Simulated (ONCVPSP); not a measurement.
Pseudopotentials across the periodic table

Generated with ld1.x 7.5 (TM, RRKJ, ultrasoft, PAW), atompaw 4.2 or ONCVPSP 4.0.1. The cutoff is in Ry: for ld1.x and atompaw files where the sum of valence levels is converged to 10 mRy in a Bessel basis, for ONCV files where the hardest occupied wave has 1 mHa per electron of residual kinetic energy. The error is the largest all-electron minus pseudo excitation energy over each file’s own four to seven test configurations (ionisations up to +4, promotions, holes and added fractions of an electron), all of which were solved. The labels leave out finer settings (local radius, basis sizes, second energies), which also bear on the numbers. Spin-polarised tests are not counted. The rows are a selection from randomly drawn settings: files with unsolved tests, undetermined cutoffs or missed reference levels are left out.

A true bound ghost makes a file unfit for plane-wave use even where its test errors are small: the radial tests pick states by their node count and pass the ghost by.

```tsv
element	potential	cutoff (Ry)	largest error (meV)	bound ghosts
Ne	ONCV, PBE, scalar-relativistic, rc 0.70/0.85/0.65 (spd), local smoothed, core correction yes, reference 2s2 2p6, qcut 12/13.4/14.2, projectors 2/3/2	166	+104	none
P	ONCV, LDA (Perdew-Wang 92), scalar-relativistic, rc 1.60/1.80/1.95 (spd), local smoothed, core correction yes, reference 3s2 3p3, qcut 3.5/4.4/5.3, projectors 2/2/2	67	+94	none
Cl	ONCV, PBEsol, scalar-relativistic, rc 1.15/1.35 (sp), local smoothed, core correction yes, reference 3s2 3p5, qcut 6.5/5.4, projectors 2/2	32	+7.8	s
Ge	ONCV, PBE, scalar-relativistic, rc 1.80/1.80/1.20 (spd), local smoothed, core correction yes, reference 3d10 4s2 4p1.75, qcut 3.1/3.6/11.2, projectors 2/2/1	114	-217	s
Pb	ONCV, PBEsol, fully relativistic, rc 2.00/2.20/1.50 (spd), local smoothed, core correction no, reference 5d10 6s2 6p2, qcut 2.8/3.6/9.7, projectors 2/2/1	54	-5.6	none
Fr	ONCV, LDA (Perdew-Wang 92), scalar-relativistic, rc 2.90/3.50/3.15 (spd), local smoothed, core correction yes, reference 6s2 6p6 7s1, qcut 4.6/4.3/2.9, projectors 2/2/2	15	-32	none
Th	ONCV, PBE, scalar-relativistic, rc 2.10/2.10/4.00/3.55 (spdf), local s, core correction yes, reference 6s2 6p6 6d1, qcut 4.8/3.2/3.6/3.1, projectors 0/1/3/3	57	+1464	f
```

(1) Fill in the row for Si: ONCV, LDA (Perdew-Wang 92), scalar-relativistic, rc 1.90/2.35/2.00 (spd), local s, core correction yes, reference 3s2 3p2, qcut 2.8/2.8/5.6, projectors 0/1/2.

(2) Fill in the row for Ir: ONCV, PBE, scalar-relativistic, rc 2.68/2.84/2.30 (spd), local smoothed, core correction no, reference 5d7 6s2, qcut 2.1/3.7/7.8, projectors 2/2/1.

Results:

(1) cutoff 38 Ry, largest error -49 meV, bound ghosts: none.

(2) cutoff 35 Ry, largest error +32 meV, bound ghosts: none.

Cost: 9 timed runs behind this took 2.6 to 6.8 s of wall time each (median 3.9 s), on one thread (processor not recorded).
